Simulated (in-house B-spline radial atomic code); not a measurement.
Radial electron density of Hs VI (Hs5+), [Rn] 5f14 6d3. Level of theory: scalar-relativistic (X2C) LDA exchange-only, spin-polarised, spherical fractional occupations, Fermi nucleus of rms radius 5.96664 fm; calculated with an all-electron radial atomic-structure program (B-spline basis).

One-electron X2C: radii and densities carry no picture-change correction, so inner-shell <1/r> comes out high (for 1s by about 2 % at Z = 33, 5 % at 54, 10 % at 75, 30 % at 118) and <r> low.

Columns: r (bohr), 4πr²n(r) (electrons per bohr), bar.

```
0.000185    19.13 ####
0.000231    24.45 #####
0.000288    30.76 ######
0.000359    38.28 ########
0.000448    47.24 #########
0.000559    57.78 ###########
0.000697    69.99 ##############
0.000869    83.96 #################
 0.00108    99.39 ####################
 0.00135    116.6 #######################
 0.00169    134.9 ###########################
  0.0021    152.3 ##############################
 0.00262    168.5 #################################
 0.00327    181.3 ####################################
 0.00408    188.5 #####################################
 0.00509    188.5 #####################################
 0.00635    180.5 ####################################
 0.00792    166.3 #################################
 0.00988    150.8 ##############################
  0.0123    141.7 ############################
  0.0154    147.1 #############################
  0.0192    169.6 #################################
  0.0239      201 ########################################
  0.0298    222.9 ############################################
  0.0372    217.9 ###########################################
  0.0464      191 ######################################
  0.0578      174 ##################################
  0.0721    191.9 ######################################
    0.09    219.6 ###########################################
   0.112    206.2 #########################################
    0.14    160.5 ################################
   0.175    149.6 ##############################
   0.218    169.4 #################################
   0.272    147.6 #############################
   0.339     91.4 ##################
   0.422    66.28 #############
   0.527    67.63 #############
   0.657    57.43 ###########
    0.82    38.76 ########
    1.02     25.1 #####
    1.28    15.07 ###
    1.59    7.711 ##
    1.98    3.078 #
    2.47   0.9282 
    3.09    0.189 
    3.85  0.02301 
     4.8 0.001331 
    5.99 2.932e-05
```

On this grid the curve has 5 maxima, near 0.00408, 0.0298, 0.09, 0.218, 0.527 bohr.

The 5f up radial function P(r) = rR(r), positive near the nucleus:

```
r (bohr)         P
  0.0154  0.002115
  0.0239  0.009141
  0.0372   0.03622
  0.0578    0.1226
    0.09    0.3309
    0.14    0.6222
   0.218    0.6184
   0.339   -0.1235
   0.527    -1.068
    0.82    -1.138
    1.28   -0.5609
    1.98   -0.1394
    3.09  -0.01245
```

Timing: the run behind this took 0.21 s of wall time on one thread (processor not recorded).
